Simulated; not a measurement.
Correlation energies from several functionals, in hartree. Species: Lr2+ [Rn] 5f14 7s1; Cm50+ [Kr] 4d10; Cl2+ [Ne] 3s2 3p3; Ra+ [Rn] 7s1. Method: non-relativistic Kohn-Sham, exchange-only B88, spin-polarised, spherical densities, point nucleus; computed with a radial shooting solver on a logarithmic mesh with Libxc functionals. Every spin shell is full or empty, so the densities are truly spherical. Functionals are evaluated on that one density, not self-consistently.

[
 {"functional": "PW92", "Lr2+": "-11.005", "Cm50+": "-5.8502", "Cl2+": "-1.1949", "Ra+": "-9.1459"},
 {"functional": "VWN5", "Lr2+": "-11.048", "Cm50+": "-5.8696", "Cl2+": "-1.2011", "Ra+": "-9.1820"},
 {"functional": "Wigner", "Lr2+": "-5.4787", "Cm50+": "-2.5596", "Cl2+": "-0.70530", "Ra+": "-4.6783"},
 {"functional": "PBE", "Lr2+": "-6.6288", "Cm50+": "-2.9474", "Cl2+": "-0.55315", "Ra+": "-5.4031"},
 {"functional": "LYP", "Lr2+": "-5.6490", "Cm50+": "-2.6421", "Cl2+": "-0.60577", "Ra+": "-4.7312"},
 {"functional": "P86", "Lr2+": "-7.4146", "Cm50+": "-3.6370", "Cl2+": "-0.63057", "Ra+": "-6.0764"},
 {"functional": "PW91", "Lr2+": "-7.0902", "Cm50+": "-3.2898", "Cl2+": "-0.61166", "Ra+": "-5.7950"},
 {"functional": "AM05", "Lr2+": "-10.429", "Cm50+": "-5.4908", "Cl2+": "-1.0832", "Ra+": "-8.6302"},
 {"functional": "OP (B88)", "Lr2+": "-5.5716", "Cm50+": "-2.6511", "Cl2+": "-0.57940", "Ra+": "-4.6413"},
 {"functional": "TPSS", "Lr2+": "-6.6237", "Cm50+": "-2.9505", "Cl2+": "-0.55929", "Ra+": "-5.3989"},
 {"functional": "revTPSS", "Lr2+": "-6.6686", "Cm50+": "-2.9668", "Cl2+": "-0.57315", "Ra+": "-5.4437"},
 {"functional": "B95", "Lr2+": "-8.3080", "Cm50+": "-4.1443", "Cl2+": "-0.65438", "Ra+": "-6.7347"}
]

Run times: 4 timed runs behind this took 0.18 to 0.51 s of wall time each, on one thread (processor not recorded).
